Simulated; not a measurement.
All-electron atom: Ga XXVI in [He] 2s1 2p2 3d1 (not the ground configuration).

All-electron calculation, Dirac Kohn-Sham, revPBE, spin-unpolarised, spherical densities, finite nucleus; open shells fill j = l - 1/2 first; Fermi nuclear charge, rms radius 3.9973 fm. Program: a radial shooting solver on a logarithmic mesh with Libxc functionals.

Energy parts (eV):
total: -35455.782
kinetic: 36401.418
electron-nucleus: -74231.523
Hartree: 3213.740
exchange-correlation: -839.417

Orbitals (lengths in bohr, moments of r in powers of bohr; r(90%) holds 90 % of the orbital's charge):
orbital  occ.  eigenvalue (eV)  r(90%)
1s1/2       2        -11891.34  0.0863
2s1/2       1        -2615.723   0.311
2p1/2       2        -2528.310   0.278
2p3/2       0        -2494.696   0.282
3s1/2       0        -1085.418   0.692
3p1/2       0        -1056.408   0.668
3p3/2       0        -1047.338   0.674
3d3/2       1        -1015.160   0.593
3d5/2       0        -1012.695   0.595

The highest occupied level is 3d3/2 at -1015.2 eV. The configuration is held as typed, so some empty levels lie below it. Summed over all electrons, <r^2> = 0.3024 bohr^2, which gives a Langevin (diamagnetic) susceptibility term of -0.24 x 10^-6 cm^3/mol. The density falls to 0.001 e/bohr^3 at r = 1.02 bohr.

The run behind this took 0.05 s of wall time on one thread (processor not recorded).
